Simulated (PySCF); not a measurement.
Atom-mapped SMILES (the numbers label the heavy atoms): `[CH2:1]=[CH:2][C:3](=[CH2:4])[O:5][GeH3:6]`. Each H is labelled by its parent atom. Ha(C4) is cis to C2; Ha(C1) is cis to C3; Hb(C4) is trans to C2; Hb(C1) is trans to C3.

Geometry: PBE0-D3(BJ)/def2-SVP; GIAO shifts from PySCF, gas phase, non-relativistic, averaged over equivalent atoms.

At PBE0/pcSseg-1 (166 basis functions, 16 s wall time on 1 thread of an Arm Neoverse V2, shared host):
| atoms | δ (ppm) |
| --- | --- |
| C3 | 166.6 |
| C2 | 141.8 |
| C1 | 123.6 |
| C4 | 92.7 |
| O5 | 100.6 |
| Ge6 | -95.9 |
| H(C2) | 6.15 |
| Ha(C1) | 6.00 |
| Hb(C1) | 5.43 |
| H(Ge6) | 5.11 |
| Ha(C4) | 4.22 |
| Hb(C4) | 4.01 |

Referencing at the same level of theory: 13C (σref 184.41) and 1H (σref 31.27) against TMS; 17O (σref 334.56) vs H2O; 73Ge (σref 1330.28) vs GeMe4.

Predict the values at wB97X-D/pcSseg-2 on the same geometry.

Answers


```
 atoms  δ at wB97X-D/pcSseg-2  change
    C3                  174.0    +7.4
    C2                  147.8    +6.0
    C1                  127.3    +3.7
    C4                   94.8    +2.1
    O5                   92.3    -8.3
   Ge6                  -95.4    +0.5
 H(C2)                   6.49   +0.34
Ha(C1)                   6.06   +0.06
Hb(C1)                   5.45   +0.02
H(Ge6)                   5.13   +0.02
Ha(C4)                   4.21   -0.01
Hb(C4)                   4.05   +0.04
```

Referencing at the same level of theory: 13C (σref 184.42), 1H (σref 31.36) against TMS; H2O for 17O (σref 326.83); 73Ge (σref 1329.95) against GeMe4.

The largest change is at O5 (oxygen bonded to C, Ge). Cost: 355 basis functions, 74 s wall time on 1 thread of an Arm Neoverse V2, shared host. The order of the carbon signals is the same at both levels.

Relativistic effects, spin–orbit coupling among them, are left out; they matter for Ge and for the light atoms bonded to it. Experimental scales use liquid or dissolved standards, which lie at an offset from isolated H2O (liquid H2O: subtract about 36 ppm).
